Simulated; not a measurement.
The numbers below are computed, except where a source is named.
Species: Am23+. Configuration: [Xe] 4f14 5d4 (the NIST ground configuration). Code: a radial shooting solver on a logarithmic mesh with Libxc functionals. Model: non-relativistic Kohn-Sham, XLYP, spin-polarised, spherical densities, point nucleus; open shells are filled with parallel spins first (spin-orbit coupling, left out, can overturn this in heavy ions); relativity is left out, which matters for an element this heavy.

X-ray form factor f0, the Fourier transform of the density (f0(0) = 72):

| sin(theta)/lambda (1/angstrom) | f0 (electrons) |
|---|---|
| 0.05 | 71.793 |
| 0.1 | 71.180 |
| 0.15 | 70.181 |
| 0.2 | 68.831 |
| 0.25 | 67.172 |
| 0.3 | 65.257 |
| 0.4 | 60.877 |
| 0.5 | 56.134 |
| 0.6 | 51.405 |
| 0.8 | 42.921 |
| 1 | 36.181 |
| 1.25 | 29.676 |
| 1.5 | 24.530 |
| 2 | 17.434 |

The calculation behind this took 0.31 s of wall time on one thread of Arm Neoverse N1. The host was shared with other jobs.
